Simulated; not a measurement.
The americium ion Am21+, configuration [Xe] 4f14 5d6.

Calculated with a radial shooting solver on a logarithmic mesh with Libxc functionals: scalar-relativistic Kohn-Sham, SCAN, spin-polarised, spherical densities, finite nucleus; open shells are filled with parallel spins first (spin-orbit coupling, left out, can overturn this in heavy ions); meta-GGA in the generalised Kohn-Sham scheme; Fermi nuclear charge, rms radius 5.9048 fm.

Energy parts (Ry):
| part | energy |
|---|---|
| total | -60437.2574 |
| kinetic | 72024.5659 |
| electron-nucleus | -151237.0663 |
| Hartree | 19742.0553 |
| exchange-correlation | -966.8122 |

Orbitals (lengths in bohr, moments of r in powers of bohr; <r^-3> diverges for s and p1/2; r(max) is where P^2 peaks):
orbital	occ.	eigenvalue (Ry)	<r^2>	r(max)	<r^-3>	<r^4>
1s up	1	-9261.673	0.0002390	0.007661	-	1.651e-07
1s down	1	-9261.668	0.0002389	0.007661	-	1.651e-07
2s up	1	-1784.547	0.003550	0.04592	-	0.00002220
2s down	1	-1784.487	0.003550	0.04592	-	0.00002220
2p up	3	-1472.297	0.003230	0.03961	54550	0.00002089
2p down	3	-1472.234	0.003230	0.03961	54550	0.00002089
3s up	1	-482.2764	0.02271	0.1301	-	0.0007792
3s down	1	-482.2465	0.02271	0.1301	-	0.0007790
3p up	3	-395.9043	0.02467	0.1337	13420	0.0009530
3p down	3	-395.8662	0.02467	0.1337	13420	0.0009525
3d up	5	-324.3165	0.02063	0.1096	1444	0.0007404
3d down	5	-324.2532	0.02062	0.1096	1444	0.0007403
4s up	1	-150.8959	0.1036	0.2892	-	0.01531
4s down	1	-150.7921	0.1037	0.2893	-	0.01531
4p up	3	-122.5132	0.1216	0.3101	3618	0.02146
4p down	3	-122.4220	0.1215	0.3102	3614	0.02140
4d up	5	-95.09656	0.1317	0.3126	359.2	0.02649
4d down	5	-94.98581	0.1315	0.3128	359.2	0.02634
4f up	7	-66.68605	0.1268	0.2696	81.87	0.02792
4f down	7	-66.56540	0.1263	0.2696	82.01	0.02760
5s up	1	-58.90676	0.4153	0.5903	-	0.2361
5s down	1	-58.37789	0.4129	0.5881	-	0.2338
5p up	3	-49.49334	0.5050	0.6500	980.6	0.3508
5p down	3	-48.91744	0.5034	0.6490	988.3	0.3494
5d up	5	-39.51639	0.6171	0.7105	91.60	0.5336
5d down	1	-38.94151	0.6175	0.7078	91.84	0.5363

The highest occupied level is 5d down at -529.83 eV. The electron density at the nucleus is 8.747e+06 e/bohr^3 (large components only). The density falls to 0.001 e/bohr^3 at r = 1.71 bohr.

Timing: the calculation behind this needed 0.24 s on one thread (processor not recorded).
